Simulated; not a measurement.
An input meant for trans-Mn(MeOH)2(malonaldehydate)2 (C8H14MnO6) (charge 0, sextet; atoms displaced at random, 0.15 Å in each coordinate).

```yaml
crystal:
  periodic: [false, false, false]
  atoms:
    - {symbol: Mn, position_ang: [0.310396, 0.268399, 0.036415]}
    - {symbol: O, position_ang: [0.020654, -0.108335, 1.850819]}
    - {symbol: C, position_ang: [1.186341, -0.987371, 3.016452]}
    - {symbol: H, position_ang: [-0.623078, -0.454804, 2.307638]}
    - {symbol: H, position_ang: [0.920511, -1.035553, 3.905994]}
    - {symbol: H, position_ang: [1.984702, -1.023780, 2.286833]}
    - {symbol: H, position_ang: [0.521315, -2.110290, 2.393246]}
    - {symbol: O, position_ang: [-0.063935, 0.204088, -2.304925]}
    - {symbol: C, position_ang: [-1.080125, 1.116710, -3.195967]}
    - {symbol: H, position_ang: [-0.202963, -0.488578, -2.797000]}
    - {symbol: H, position_ang: [-1.076095, 0.904190, -3.710494]}
    - {symbol: H, position_ang: [-0.969276, 1.889628, -2.315796]}
    - {symbol: H, position_ang: [-2.014285, 0.109424, -2.617988]}
    - {symbol: O, position_ang: [2.142463, 0.188168, 0.357199]}
    - {symbol: C, position_ang: [2.934726, 1.249908, 0.209018]}
    - {symbol: C, position_ang: [2.740962, 2.608428, -0.242428]}
    - {symbol: C, position_ang: [1.407032, 2.849890, -0.364812]}
    - {symbol: O, position_ang: [0.174334, 2.125768, -0.420060]}
    - {symbol: H, position_ang: [4.131846, 1.068921, 0.271486]}
    - {symbol: H, position_ang: [3.226905, 3.198077, 0.207179]}
    - {symbol: H, position_ang: [1.120289, 4.135012, -0.299247]}
    - {symbol: O, position_ang: [-1.856613, 0.214551, -0.051594]}
    - {symbol: C, position_ang: [-2.787241, -0.870791, 0.116821]}
    - {symbol: C, position_ang: [-2.238257, -2.236577, -0.165775]}
    - {symbol: C, position_ang: [-1.102249, -2.951115, -0.206419]}
    - {symbol: O, position_ang: [-0.033424, -2.088561, -0.055498]}
    - {symbol: H, position_ang: [-3.845734, -0.796391, 0.259701]}
    - {symbol: H, position_ang: [-3.032475, -3.128049, -0.347770]}
    - {symbol: H, position_ang: [-0.767795, -3.771605, -0.517521]}
basis:
  gaussian: {orbitals: def2-SVPD, final_grid: {core_spheres: 1, valence_spheres: 1, degree: 1}}
magnetization: {spin_polarized: true, initial_magnetization: 5}
hamiltonian: {xc: {name: PBE}}
scf: {omitted_lower_state_checks: [starts]}
```

```sh
$ dft run in.yaml --threads 2 --pin off --events-out ev --progress --plain --max-ram 31744MiB --backend cuda --devices 0, --max-vram 18GiB
```

It prints (some lines left out):

```
Functional definition: PBE
3773 factors; their error is unknown
mean field evaluation 1: about -52003.6869 eV, gradient 1.0e2 eV
mean field evaluation 2: about -51323.0995 eV, gradient 3.5e2 eV
mean field evaluation 4: about -51801.4362 eV, gradient 2.4e2 eV
mean field evaluation 8: about -52048.1149 eV, gradient 3.7e0 eV
mean field evaluation 16: about -52150.9696 eV, gradient 1.5e-1 eV
mean field evaluation 32: about -52483.9118 eV, gradient 2.4e0 eV
a density is far from that of the atoms, so the factors are made again for it
5477 factors; integrals over basis functions are off by at most 7.7e-4 eV
mean field evaluation 64: about -52030.7746 eV, gradient 1.5e1 eV
mean field evaluation 96: about -52487.2741 eV, gradient 8.2e-1 eV
mean field -52487.55869893 eV, -1928.8822048406 hartree, gradient 1.1e-5 eV, S^2 13.975662; 0 other end points of the search recorded, 0 dependent functions left out
reference -52487.55869946 eV, -1928.8822048601 hartree; 70, 65 occupied and 374, 379 virtual orbitals, 5477 factors
Total energy: -52487.55869946 eV, -1928.8822048601 hartree
Checks for a lower state left out: starts
```

(1) Something in this input is off. What?

Answers

(1) The integration grid is far too coarse. The calculation finished and met its thresholds. The result belongs to that input, not to the species as meant. The charge 0 sextet is spin-contaminated (final ⟨S²⟩ up to 13.98, 8.75 for a pure state).

Time and hardware: the run behind this (29 atoms in its input) took 44 s of wall time on one NVIDIA H100 GPU, with 2 threads of AMD EPYC 7R13. The host and GPU were shared with other jobs. The program was a development build.
